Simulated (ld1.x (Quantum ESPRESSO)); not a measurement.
## Scattering properties, PAW potential for Cr (Z = 24)

| Item | Value |
| --- | --- |
| Element | chromium (Cr) |
| Generator | ld1.x (Quantum ESPRESSO) 7.5 |
| Type | PAW |
| Functional | BLYP |
| Relativity | scalar-relativistic |
| Frozen core | [Ar] |
| Valence charge | 6 |
| Reference configuration | 3d5 4s1 4p0 |
| Partial waves | 4s (bound): rcut 2.35, rcutus 3.00 bohr; 4s channel at 1.95 Ry: rcut 2.35, rcutus 3.00 bohr; 4p (bound, empty): rcut 3.30, rcutus 4.55 bohr; 4p channel at 1.7 Ry: rcut 3.30, rcutus 4.55 bohr; 3d (bound): rcut 1.10, rcutus 1.45 bohr; 3d channel at 1.95 Ry: rcut 1.10, rcutus 1.45 bohr |
| Local potential | all-electron potential smoothed inside 3.60 bohr (lloc = -1) |
| Core correction | a·sin(br)/r model core inside 1.10 bohr |
| Augmentation charge | PSQ, radius 1.10 bohr |

The phase is arctan(r·u′/u) with u = r·R(r), unwrapped; energies in Ry, scanned from -2 to 5 Ry. A pole is an energy at which the radial function vanishes at the test radius. The pseudo phase is shifted by a multiple of π to meet the all-electron one at the reference energy, and phase errors are pseudo minus all-electron; the curves can meet again beyond the range given. Levels narrower than the energy grid can be missing from the lists of poles.

Problem. For each channel, where are the poles, and over which energies does the pseudopotential scatter like the atom?

Solution.

```
channel  radius (bohr)  reference energy (Ry)  poles, all-electron      poles, pseudo  unbroken range about the reference energy with phases within 0.05 rad  phase error 1 Ry above the reference energy (rad)
      s           4.97                  -0.29    -0.14, 1.64, 4.53  -0.14, 1.64, 4.42                                                              below 2.9                                             -0.003
      p           4.97                  -0.07           0.26, 2.11   0.25, 2.10, 4.13                                                              below 0.9                                             -0.057
      d           4.97                  -0.21    -0.19, 0.99, 2.98  -0.19, 0.99, 3.00                                                              below 4.0                                             +0.001
```

Phases in the p channel:

| E (Ry) | all-electron | pseudo |
| --- | --- | --- |
| -2.00 | 1.423 | 1.423 |
| -1.52 | 1.399 | 1.399 |
| -1.04 | 1.358 | 1.357 |
| -0.56 | 1.252 | 1.250 |
| -0.08 | -0.331 | -0.331 |
| 0.40 | -1.667 | -1.672 |
| 0.88 | -2.172 | -2.211 |
| 1.36 | -4.428 | -4.432 |
| 1.84 | -4.659 | -4.659 |
| 2.32 | -4.748 | -4.755 |
| 2.80 | -4.845 | -4.905 |
| 3.28 | -5.248 | -7.430 |
| 3.76 | -7.564 | -7.791 |
| 4.24 | -7.763 | -7.868 |
| 4.72 | -7.826 | -7.937 |

The calculation behind this needed 1.9 s (wall time) on one thread (processor not recorded).
